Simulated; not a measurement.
Reactions of `BN(B)CC=C`.

Gas-phase electronic energies from the program, PBE0-D4/def2-TZVP geometries. CBS: MP2 limit from def2 TZ/QZ plus the TZ coupled-cluster correction, frozen cores. This one scheme is used for every species. Functionals use def2-TZVPP. For Br, Ge outer-core shells are correlated without core-valence functions, which leaves a few kJ/mol of doubt a bond. Scalar relativity is left out up to krypton. Each species was taken in one conformer, which may not be the lowest.

```json
{"reaction": "`BN(B)CC=C` + `C=C[NH][GeH3]` → `B[N]([GeH3])C=C` + `BNCC=C`", "CCSD(T)/CBS(def2) (kJ/mol)": "-51"}
{"reaction": "`BN(B)CC=C` + `N[SiH2]P` → `B[SiH](N)P` + `BNCC=C`", "CCSD(T)/CBS(def2) (kJ/mol)": "?"}
{"reaction": "`BN(B)CC=C` + HBr → `C=CBr` + `BN(B)C`", "CCSD(T)/CBS(def2) (kJ/mol)": "29"}
{"reaction": "`BN(B)CC=C` + `BO` → `BBO` + `BNCC=C`", "CCSD(T)/CBS(def2) (kJ/mol)": "125"}
{"reaction": "`BN(B)CC=C` + H₂ → BH₃ + `BNCC=C`", "CCSD(T)/CBS(def2) (kJ/mol)": "?"}
{"reaction": "`BN(B)CC=C` + H₂ → `BN(B)C` + `C=C`", "CCSD(T)/CBS(def2) (kJ/mol)": "-41"}
{"reaction": "`BN(B)CC=C` + `N=C(O)[SiH3]` → `B/N=C(/O)[SiH3]` + `BNCC=C`", "CCSD(T)/CBS(def2) (kJ/mol)": "-8"}
{"reaction": "`BN(B)CC=C` + `ClBCl` → `C=CB(Cl)Cl` + `BN(B)C`", "CCSD(T)/CBS(def2) (kJ/mol)": "-48"}
{"reaction": "`BN(B)CC=C` + CH₄ → `BN(B)CC` + `C=C`", "CCSD(T)/CBS(def2) (kJ/mol)": "16"}
{"reaction": "`BN(B)CC=C` + `CF` → `C=CCCF` + `BNB`", "CCSD(T)/CBS(def2) (kJ/mol)": "?"}
```

(1) Fill in the missing values. (Best estimate.)

Largest T1 diagnostic: 0.016, for `B[SiH](N)P`.

Answers

(1) Computed: `BN(B)CC=C` + `N[SiH2]P` → `B[SiH](N)P` + `BNCC=C`: +108.9 kJ/mol; `BN(B)CC=C` + H₂ → BH₃ + `BNCC=C`: +86.3 kJ/mol; `BN(B)CC=C` + `CF` → `C=CCCF` + `BNB`: -41.4 kJ/mol.

Wall-clock times of runs on species here (2 to 15 atoms): PBE0-D4/def2-TZVPP single point (23 runs), 0.05 to 9 s each on 2 to 4 threads, plus one NVIDIA H100 GPU for one of the runs; PBE0-D4/def2-TZVP vibrational analysis (22 runs), 0.15 s to 3.9 min each on 2 to 4 threads. They ran on various AMD EPYC, Arm Neoverse and Intel Xeon processors (where recorded). Some hosts and some GPUs were shared with other jobs. The program was a development build.
